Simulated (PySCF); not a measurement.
**Substituent effects on chemical shifts**

Parent skeleton `[CH2:1]1[CH2:2][SiH2:3][O:4][SiH2:5]1`; one hydrogen on atom 3 is replaced by X. Hydrogens on one atom are averaged.

Non-relativistic Hamiltonian, one averaged value for each set of equivalent atoms, a single conformation, isolated molecule. Geometry from GFN2-xTB; shieldings: GIAO PBE0/pcSseg-1; PySCF.

Scale: ¹³C (186.93 ppm), ²⁹Si (349.16 ppm), ¹H (31.72 ppm) vs TMS; ¹⁷O (336.08 ppm) against H2O (reference shieldings calculated alike).

Parent (X = H): C1 9.1, C2 9.1, Si3 -2.8, O4 32.2, Si5 -2.8, H(C1) 1.12, H(C2) 1.12, H(Si3) 5.10, H(Si5) 5.10 ppm. Effects are Δδ = δ(X) − δ(H), positive for deshielding.

Known members:
| X | C1 | C2 | Si3 | O4 | Si5 | H(C1) | H(C2) | H(Si3) | H(Si5) |
| --- | --- | --- | --- | --- | --- | --- | --- | --- | --- |
| NMe2 | -1.2 | +0.3 | -1.2 | +25.2 | -1.3 | -0.04 | -0.27 | +0.10 | +0.04 |

Four more derivatives gave (Δδ, ppm):
```
compound    C1    C2    Si3     O4   Si5  H(C1)  H(C2)  H(Si3)  H(Si5)
       1  -0.2  -1.3  +13.7   +6.2  -0.8  -0.04  -0.24   -0.21   +0.00
       2  -0.4  +0.0   -7.5  +20.0  -0.6  +0.06  +0.24   +0.08   +0.02
       3  -1.8  +1.2   +3.6  +49.6  -1.6  +0.03  -0.20   -0.07   +0.01
       4  +0.2  +0.9  +19.3  +14.9  -2.1  -0.01  -0.17   -0.08   -0.03
```

Problem. Their substituents are C2H5, CH2NH2, CONMe2, F. Which is which?

Solution. 1: X = CH2NH2 (NC[Si@H]1CC[SiH2]O1); 2: X = CONMe2 (CN(C)C(=O)[Si@H]1CC[SiH2]O1); 3: X = F (F[Si@H]1CC[SiH2]O1); 4: X = C2H5 (CC[Si@@H]1CC[SiH2]O1).

Unscaled 17O shifts of doubly bonded oxygen tend to come out too high, by tens of ppm or more. Experimental scales use liquid or dissolved standards, which lie at an offset from isolated H2O (liquid H2O: subtract about 36 ppm).

Time and hardware: 6 timed runs behind this (PBE0/pcSseg-1 NMR shielding; inputs of 13 to 23 atoms) took 21 to 78 s of wall time each (median 67 s), on one thread of various Arm Neoverse and Intel Xeon processors (where recorded). Some hosts were shared with other jobs.
